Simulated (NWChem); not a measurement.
```
              SMILES  formula  geometry optimised at
-  -----------------  -------  ---------------------
A  [CH3][Sb]([F])[F]  CH3F2Sb          PBE0/def2-SVP
B       [SH][Ba][SH]   BaH2S2          PBE0/def2-SVP
C       [SH][Ca][SH]   CaH2S2          PBE0/def2-SVP
D       [SH][Cd][SH]   CdH2S2          PBE0/def2-SVP
```

**Question.** Rank by vertical ionisation energy (ΔSCF), lowest first, as NWChem gives it at PBE/def2-SVP; def2 core potentials past Kr. Flexible species stand in one conformer each, which need not be the lowest.

**Answer.** B (7.49 eV), C (8.07 eV), D (8.59 eV), A (9.70 eV)
